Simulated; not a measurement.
Results of a calculation; reference values are marked as such.
Code: a radial shooting solver on a logarithmic mesh with Libxc functionals. Model: scalar-relativistic Kohn-Sham, r2SCAN, spin-unpolarised, spherical densities, finite nucleus; meta-GGA in the generalised Kohn-Sham scheme; Fermi nuclear charge, rms radius of each element as measured or else 0.836 A^(1/3) + 0.57 fm. Each species is in its NIST ground configuration. Rank Rn3+, Kr3+, Ne3+, Ar3+, Xe3+ by Delta-SCF ionisation energy (eV), largest first.

Answer. Ne3+ 94.862, Ar3+ 57.752, Kr3+ 50.062, Xe3+ 42.474, Rn3+ 39.703.

Run times: 10 timed runs behind this took 0.07 to 0.24 s of wall time each (median 0.14 s), on one thread (processor not recorded).
